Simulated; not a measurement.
A set of 12 reactions (ligand exchange), with CCSD(T)/CBS values in kJ/mol:

| reaction | ΔE |
| --- | --- |
| `F[SiH2][SiH](Cl)Cl` + `[SiH3]S` → `[SiH3]S[SiH](Cl)Cl` + `F[SiH3]` | -81.5 |
| `[GaH2][GeH2][TeH]` + CH₃NH₂ → `C[NH][GaH2]` + `[GeH3][TeH]` | -14.9 |
| `[OH][SnH]([F])[O][SiH3]` + H–F → `[OH][SnH]([F])[F]` + `O[SiH3]` | -6.4 |
| `[F][Ga]([Cl])[SeH]` + H–F → `[F][Ga]([F])[SeH]` + HCl | 38.6 |
| `[F][Ga]([Cl])[SeH]` + HCl → `[Cl][Ga]([Cl])[SeH]` + H–F | -38.1 |
| `C[NH][Ti]([F])([NH]C)[NH]C` + CH₃NH₂ → `C[NH][Ti]([NH]C)([NH]C)[NH]C` + H–F | 111.2 |
| `C[CH2][AlH][CH]=N` + H₂Se → `C[CH2][AlH][SeH]` + `C=N` | -147.5 |
| `C[SiH2]O[SiH2]Cl` + `[NH2][GeH3]` → `Cl[SiH2][NH][GeH3]` + `C[SiH2]O` | 47.4 |
| `N[SiH2]C(O)=[Se]` + H₂Se → `N[SiH2][SeH]` + `OC=[Se]` | -43.0 |
| `C[O][Cd][CH3]` + HCl → `C[O][Cd][Cl]` + CH₄ | -134.6 |
| `C[SiH2]O[SiH2]O` + `OCF` → `C[SiH2]OCF` + `O[SiH2]O` | 20.1 |
| `N#CCB(N)O` + `C=N` → `C=NB(N)O` + `CC#N` | -33.4 |

Gas-phase electronic energies from the program, PBE0-D4/def2-TZVP geometries. CCSD(T)/CBS adds triple-zeta CCSD(T) − MP2 to the extrapolated MP2 energy (def2 sets, frozen cores). This one scheme is used for every species. Functionals use def2-TZVPP. B3LYP here is the variant with VWN-RPA as its local correlation; programs differ in this. Elements past krypton have def2 core potentials. For Cd, Ga, Ge, Se, Sn, Te, Ti outer-core shells are correlated without core-valence functions, which leaves a few kJ/mol of doubt a bond. Scalar relativity is left out up to krypton. Each species was taken in one conformer, which may not be the lowest.

(1) Give the mean, mean absolute and largest difference (level minus CCSD(T)/CBS, kJ/mol) for: PBE0-D4, ωB97M-V, B2PLYP, PBE, PBE0, B3LYP, HF/def2-TZVPP, MP2/def2-TZVPP, SCS-MP2/def2-TZVPP, CCSD(T)/def2-TZVPP, SCS-MP2/def2-QZVPP, HF/CBS(def2), MP2/CBS(def2), CCSD/CBS(def2). (Best estimate.)

The largest T1 diagnostic in the set is 0.022, for `C[NH][Ti]([F])([NH]C)[NH]C` (customary mark 0.02).

CCSD(T)/CBS is a level of theory with its own doubt, and the functionals carry their triple-zeta basis error, so these figures describe this set and don't rank the functionals.

## Answers

(1) The calculation gave: 
```csv
level,mean,mean absolute,largest
PBE0-D4,1.3,3.8,10.1
ωB97M-V,0.9,4.3,16.5
B2PLYP,0.4,5.6,16.0
PBE,2.0,9.1,19.7
PBE0,1.2,6.0,18.0
B3LYP,1.4,8.9,24.8
HF/def2-TZVPP,-1.6,11.8,-36.7
MP2/def2-TZVPP,-0.8,3.8,15.4
SCS-MP2/def2-TZVPP,-0.2,4.0,8.8
CCSD(T)/def2-TZVPP,1.4,2.8,9.4
SCS-MP2/def2-QZVPP,-1.0,3.4,-7.0
HF/CBS(def2),-1.6,12.7,-38.9
MP2/CBS(def2),-2.2,4.2,-13.6
CCSD/CBS(def2),0.1,2.0,5.3
```

Wall-clock times of runs on species here (2 to 25 atoms): PBE0-D4/def2-TZVPP single point (39 runs), 0.15 to 7.5 s each on 2 to 4 threads, plus one NVIDIA H100 GPU for 2 of the runs; wB97M-V/def2-TZVPP single point (39 runs), 0.55 to 25 s each on 2 to 4 threads, plus one NVIDIA H100 GPU for 2 of the runs; PBE0-D4/def2-TZVP relaxation (39 runs), 0.65 s to 3.2 min each on 2 to 4 threads, plus one NVIDIA H100 GPU for 2 of the runs; PBE0-D4/def2-TZVP vibrational analysis (35 runs), 1.2 s to 5.6 min each on 2 to 4 threads. They ran on various AMD EPYC, Arm Neoverse and Intel Xeon processors (where recorded). Some hosts and some GPUs were shared with other jobs. The program was a development build.
